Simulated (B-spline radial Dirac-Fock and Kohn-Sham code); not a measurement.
## What relativity does to the binding energies of Am³⁹⁺

System: americium as Am³⁹⁺, 1s2 2s2 2p6 3s2 3p6 3d10 4s2 4p6 4d10 4f10.

Both columns are ΔSCF binding energies of the configuration average from a radial B-spline solver: non-relativistic Hartree-Fock with a point nucleus, and Dirac-Fock with a finite nucleus and the Coulomb interaction alone, averaged over the two j levels with weights 2j+1.

| shell | Hartree-Fock (eV) | Dirac-Fock (eV) | shift (eV) | shift (%) |
| --- | --- | --- | --- | --- |
| 1s | 109451.8 | 127284.6 | +17832.83 | +16.29 |
| 2s | 20429.5 | 25401.3 | +4971.71 | +24.34 |
| 2p | 19808.7 | 21545.3 | +1736.65 | +8.77 |
| 3s | 6290.7 | 7602.5 | +1311.76 | +20.85 |
| 3p | 5987.8 | 6507.5 | +519.72 | +8.68 |
| 3d | 5430.3 | 5423.6 | -6.67 | -0.12 |
| 4s | 2577.9 | 2976.8 | +398.82 | +15.47 |
| 4p | 2434.3 | 2597.5 | +163.16 | +6.70 |
| 4d | 2169.7 | 2180.2 | +10.53 | +0.49 |
| 4f | 1819.3 | 1794.2 | -25.08 | -1.38 |

Relativity binds 1s, 2s, 2p, 3s, 3p, 4s, 4p, 4d more strongly, among those listed most of all 2s in relative terms, and 3d, 4f more weakly, because the contracted s and p shells screen the nucleus better.

Values without a named source are computed, but for edge energies of neutral atoms, which are taken from tables.
